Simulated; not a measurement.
Gas-phase electronic energies from the program, PBE0-D4/def2-TZVP geometries. CCSD(T)/CBS is the MP2 limit (def2-TZVPP, def2-QZVPP) plus CCSD(T) − MP2 in def2-TZVPP, frozen cores. This one scheme is used for every species. Functionals use def2-TZVPP. B3LYP here is the variant with VWN-RPA as its local correlation; programs differ in this. One conformer a species, not always the lowest.

Consider the ligand exchange at the Si–Cl bond: `C=C[SiH](Cl)Cl` + NH₃ → `C=C[SiH](N)Cl` + HCl.

`C=C[SiH](Cl)Cl`:

```xyz
9

C     0.279   -1.306    0.863
C     0.116   -0.685   -0.301
Si   -0.224    1.122   -0.362
Cl    1.240    2.089   -1.417
Cl   -2.013    1.482   -1.291
H     0.218   -0.775    1.809
H     0.480   -2.371    0.927
H     0.184   -1.251   -1.227
H    -0.279    1.695    0.998
```

NH₃:

Cartesian coordinates in Å:
```
N -0.249 0.070 -0.112
H 0.161 -0.728 -0.580
H 0.420 0.828 -0.176
H -0.332 -0.170 0.868
```

`C=C[SiH](N)Cl`:

```xyz
11

C    -0.501    0.295   -1.951
C     0.401    0.194   -0.980
Si    0.118   -0.632    0.651
N     0.508    0.461    1.898
Cl   -1.845   -1.309    0.678
H    -1.499   -0.118   -1.843
H    -0.280    0.791   -2.892
H     1.389    0.625   -1.142
H     0.948   -1.840    0.860
H     0.141    1.400    1.879
H     0.619    0.132    2.843
```

HCl:

```xyz
2

Cl    0.330    0.491    0.241
H    -0.330   -0.491   -0.241
```

(1) Is it downhill or uphill in electronic energy at CCSD(T)/CBS, and by how much? (Estimate.)

(2) What do these levels give: B97M-V, B3LYP-D4, PBE-QIDH, B3LYP, SCS-MP2/def2-TZVPP, CCSD(T)/def2-TZVPP? (Estimate.)

Largest T1 diagnostic among the species: 0.010.

Results:

(1) The program gave: Uphill: ΔE = +35.6 kJ/mol.

(2) The calculation gave: B97M-V 39.2, B3LYP-D4 34.7, PBE-QIDH 36.9, B3LYP 35.7, SCS-MP2/def2-TZVPP 34.9, CCSD(T)/def2-TZVPP 32.5 kJ/mol.

From BLYP to BHLYP (50 % exact exchange), in def2-TZVPP and without D4, ΔE moves by −3.1 kJ/mol. At CCSD(T), def2-SVP lies −5.6 kJ/mol from the extrapolated value and def2-TZVPP −3.1 kJ/mol. Leaving LDA and LC-ωPBE aside and taking each functional with its dispersion term where it has one, the values, not all of them listed here, spread over 8.3 kJ/mol, from CAM-B3LYP-D4 to B97M-V. LDA lies −10.6 kJ/mol from PBE without D4.

Wall times of runs on species here (2 to 11 atoms): PBE0-D4/def2-TZVPP single point (4 runs), 0.2 to 3.5 s each on 2 to 4 threads; CCSD(T)/def2-SVP single point (4 runs), 0.1 to 6.5 s each on 2 to 4 threads; B3LYP-D4/def2-TZVPP single point (4 runs), 0.25 to 5.5 s each on 2 to 4 threads; CCSD(T)/def2-QZVPP single point (2 runs), 0.95 to 10 s each on 2 threads; MP2/def2-QZVPP single point (2 runs), 6 to 25 s each on 4 threads; PBE0-D4/def2-TZVP vibrational analysis (4 runs), 1.5 s to 2.9 min each on 2 to 4 threads. They ran on AMD EPYC 7R13 or AMD EPYC 9R45 (where recorded). Some hosts were shared with other jobs. The program was a development build.
